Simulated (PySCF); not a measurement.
Astatine: a sound run and one with changed settings

Sound run: At [Xe] 4f14 5d10 6s2 6p5, At⁺ [Xe] 4f14 5d10 6s2 6p4. All numbers are calculated (PySCF 2.14, a scalar-relativistic core potential, in aug-cc-pVDZ-PP with ECP60MDF). The sound run starts from symmetry-adapted Hartree-Fock orbitals and uses a fine grid where one is needed.

Changed run: radial step 0.3 in ln r (0.13 in the sound run). This setting is unsound on purpose.

```json
{"species": "At", "method": "UHF", "sound run (hartree)": "-261.35431", "changed run (hartree)": "-261.35431", "converged": "yes"}
{"species": "At", "method": "PBE", "sound run (hartree)": "-262.48241", "changed run (hartree)": "-262.48094", "converged": "yes"}
{"species": "At", "method": "TPSS", "sound run (hartree)": "-262.38090", "changed run (hartree)": "-262.36617", "converged": "yes"}
{"species": "At⁺", "method": "UHF", "sound run (hartree)": "-261.02256", "changed run (hartree)": "-261.02256", "converged": "yes"}
{"species": "At⁺", "method": "PBE", "sound run (hartree)": "-262.11562", "changed run (hartree)": "-262.11414", "converged": "yes"}
{"species": "At⁺", "method": "TPSS", "sound run (hartree)": "-262.01425", "changed run (hartree)": "-261.99973", "converged": "yes"}
```

Ionisation energy of At:

```
method  sound run (eV)  changed run (eV)
   UHF           9.027             9.027
   PBE           9.981             9.981
  TPSS           9.977             9.971
```

A coarse radial grid mis-integrates the density and the exchange-correlation energy, with errors of either sign; Hartree-Fock needs no grid.

For comparison, NIST gives 9.318 eV between the lowest levels.

Run times: 16 of the runs behind this (PySCF) needed 0.01 to 0.99 s of wall time each (median 0.2 s), on one thread of Arm Neoverse V2. The hosts were shared, so the times are rough. Work shared with other runs, such as the integrals, isn't counted.
